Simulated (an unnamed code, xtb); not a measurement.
Species: AsH, charge 0, multiplicity 3. SMILES: [AsH]

Atoms: As1, H2. Bonds: As1-H2.

Optimised bond lengths (Å) and angles (degrees) at several levels: GFN1-xTB with xtb; HF/def2-TZVP with the unnamed code; PBE/def2-TZVP with the unnamed code.

```
coordinate  GFN1-xTB  HF/def2-TZVP  PBE/def2-TZVP
----------  --------  ------------  -------------
As1-H2         1.520         1.518          1.546
```
